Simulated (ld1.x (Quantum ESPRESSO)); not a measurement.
## fermium ultrasoft: all-electron and pseudo phase curves

```
Element                 : Fm
Generator               : ld1.x (Quantum ESPRESSO) 7.5
Type                    : ultrasoft
Functional              : PBE
Relativity              : scalar-relativistic
Frozen core             : [Xe] 4f14 5d10 5f11
Valence charge          : 11
Reference configuration : 6s2 6p6 6d1.5 7s1.5 7p0
Partial waves           : 6s (bound): rcut 1.60, rcutus 1.75 bohr; 7s (bound): rcut 1.60, rcutus 1.75 bohr; 6p (bound): rcut 2.05, rcutus 2.15 bohr; 7p (bound, empty): rcut 2.05, rcutus 2.15 bohr; 6d (bound): rcut 3.20, rcutus 3.85 bohr; 6d channel at 0.4 Ry: rcut 3.20, rcutus 3.85 bohr
Local potential         : all-electron potential smoothed inside 1.45 bohr (lloc = -1)
Core correction         : Bessel-smoothed model core inside 1.20 bohr
Augmentation charge     : built from norm-conserving waves at rcut, not smoothed further
```

The phase is arctan(r·u′/u) with u = r·R(r), unwrapped; energies in Ry, scanned from -7 to 5 Ry. A pole is an energy at which the radial function vanishes at the test radius. The pseudo phase is shifted by a multiple of π to meet the all-electron one at the reference energy, and phase errors are pseudo minus all-electron; the curves can meet again beyond the range given. Levels narrower than the energy grid can be missing from the lists of poles.

```tsv
channel	radius (bohr)	reference energy (Ry)	poles, all-electron	poles, pseudo	unbroken range about the reference energy with phases within 0.05 rad	phase error 1 Ry above the reference energy (rad)
s	4.21	-0.35	0.10, 3.31	0.35, 3.65	not even at the reference energy	+0.099
d	4.21	-0.11	0.11, 2.48	-0.82, 0.00, 0.16	not even at the reference energy	-2.616
```

A Bessel basis up to 400 Ry misses an occupied level by 1.64 Ry, so cutoffs and ghosts were not judged. Its overlap operator is not positive definite in a basis up to 400 Ry (lowest eigenvalue p -0.18, d -6.26), so the file is unfit for use: the generalised eigenproblem breaks down once the basis is large enough, and its test numbers describe a broken file. The potential misses its own reference levels by up to 0.9 eV.

Phases in the d channel:

| E (Ry) | all-electron | pseudo |
| --- | --- | --- |
| -7.00 | 1.481 | 4.623 |
| -6.74 | 1.479 | 4.621 |
| -6.48 | 1.477 | 4.619 |
| -6.22 | 1.475 | 4.617 |
| -5.96 | 1.473 | 4.615 |
| -5.70 | 1.471 | 4.613 |
| -5.44 | 1.469 | 4.611 |
| -5.18 | 1.466 | 4.608 |
| -4.92 | 1.463 | 4.606 |
| -4.66 | 1.460 | 4.603 |
| -4.40 | 1.457 | 4.600 |
| -4.14 | 1.453 | 4.596 |
| -3.88 | 1.450 | 4.593 |
| -3.62 | 1.445 | 4.588 |
| -3.36 | 1.440 | 4.584 |
| -3.10 | 1.435 | 4.579 |
| -2.84 | 1.429 | 4.573 |
| -2.58 | 1.421 | 4.567 |
| -2.32 | 1.413 | 4.559 |
| -2.06 | 1.403 | 4.551 |
| -1.80 | 1.390 | 4.541 |
| -1.54 | 1.375 | 4.528 |
| -1.28 | 1.354 | 4.513 |
| -1.02 | 1.323 | 4.501 |
| -0.76 | 1.274 | 1.133 |
| -0.50 | 1.166 | 1.136 |
| -0.24 | 0.602 | 0.247 |
| 0.02 | -1.442 | -1.710 |
| 0.28 | -1.710 | -4.780 |
| 0.54 | -1.867 | -4.860 |
| 0.80 | -2.133 | -4.918 |
| 1.06 | -3.048 | -4.979 |
| 1.32 | -4.156 | -5.055 |
| 1.58 | -4.461 | -5.171 |
| 1.84 | -4.581 | -5.377 |
| 2.10 | -4.648 | -5.804 |
| 2.36 | -4.695 | -6.543 |
| 2.62 | -4.732 | -7.116 |
| 2.88 | -4.767 | -7.390 |
| 3.14 | -4.805 | -7.531 |
| 3.40 | -4.853 | -7.614 |
| 3.66 | -4.927 | -7.669 |
| 3.92 | -5.080 | -7.708 |
| 4.18 | -5.614 | -7.737 |
| 4.44 | -7.073 | -7.760 |
| 4.70 | -7.528 | -7.778 |
| 4.96 | -7.665 | -7.793 |

The run behind this needed 1.8 s on one thread (processor not recorded).
